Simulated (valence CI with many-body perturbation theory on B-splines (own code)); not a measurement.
Bh CIII: calculated level list

Computed by valence CI with perturbative core correlation (CI+MBPT): three valence electrons over a frozen Dirac-Fock core [He], radial functions for each j: 11 s, 11 p, 10 d, 8 f, 5 g, 2 h, with the one-electron correlation potential Σ1 (screened to all orders), the two-electron term Σ2, the three-electron term Σ3, Breit, model QED; selected single and double excitations, second order for the rest, scaled by the run's own slope (own B-spline code, finite nucleus).

The last digits are not significant, and no measured levels were compared; by estimate large intervals hold to a few tenths of a per cent, small ones and those within an open d or f shell to about a per cent.

Levels 181 to 195 of 195, with energies above the lowest level, (2s^2 2p1/2) J=1/2. "Leading %" is the weight of the configuration and term that name the level; weights of strongly mixed levels are sums over their largest components and can fall short. In the jj column 3d3/2^4 stands for four electrons in 3d with j = 3/2. Lifetimes count E1, E2, E3, M1 and M2 decay at the calculated energies, and are blank where another channel may lead or the interval is too uncertain; long ones can be off by a factor of two.

```tsv
No.	Configuration	Term	J	E (× 10³ cm⁻¹)	Leading %	Second component	g	Lifetime	Leading jj
181	2s 2p 5f	2F	7/2	333740	31	30 % 2s 2p 5f 4D	1.131	1.16 fs	2s 2p1/2 5f7/2 (100 %)
182	2s 2p 5g	2H°	9/2	333740	43	29 % 2s 2p 5g 4H°	0.952	1.97 fs	2s 2p1/2 5g7/2 (100 %)
183	2s 2p 5g	4H°	7/2	333740	32	31 % 2s 2p 5g 2G°	0.898	1.97 fs	2s 2p1/2 5g7/2 (100 %)
184	2s 2p 5g	2F°	5/2	333740	44	42 % 2s 2p 5g 4G°	0.781	1.97 fs	2s 2p1/2 5g7/2 (100 %)
185	2s 2p 5f	2D	5/2	333750	42	26 % 2s 2p 5f 2F	1.107	1.16 fs	2s 2p1/2 5f7/2 (100 %)
186	2s 2p 5g	2H°	11/2	334010	44	29 % 2s 2p 5g 4H°	1.121	2.03 fs	2s 2p1/2 5g9/2 (100 %)
187	2s 2p 5g	4F°	9/2	334010	32	32 % 2s 2p 5g 2G°	1.104	2.03 fs	2s 2p1/2 5g9/2 (100 %)
188	2s 2p 5g	2F°	7/2	334010	42	25 % 2s 2p 5g 2G°	1.074	2.03 fs	2s 2p1/2 5g9/2 (100 %)
189	2p2 5p	2P°	3/2	336280	37	18 % 2p2 5p 4D°	1.322	1.72 fs	2p1/2^2 5p3/2 (98 %)
190	2p2 5d	2D	3/2	336360	44	31 % 2p2 5d 4F	0.787	1.46 fs	2p1/2^2 5d3/2 (98 %)
191	2p2 5d	2D	5/2	337400	38	17 % 2p2 5d 4D	1.189	585 as	2p1/2^2 5d5/2 (98 %)
192	2p2 5f	2F°	5/2	337430	43	28 % 2p2 5f 4G°	0.845	1.13 fs	2p1/2^2 5f5/2 (98 %)
193	2p2 5f	2F°	7/2	337890	39	16 % 2p2 5f 2G°	1.132	1.17 fs	2p1/2^2 5f7/2 (98 %)
194	2p2 5g	2G	7/2	337900	42	27 % 2p2 5g 4H	0.877	1.97 fs	2p1/2^2 5g7/2 (98 %)
195	2p2 5g	2G	9/2	338170	39	17 % 2p2 5g 4F	1.100	2.03 fs	2p1/2^2 5g9/2 (98 %)
```

Timing: the run behind this needed 99 s of wall time on one thread of Arm Neoverse V1. The host was shared with other jobs, which can slow a run.
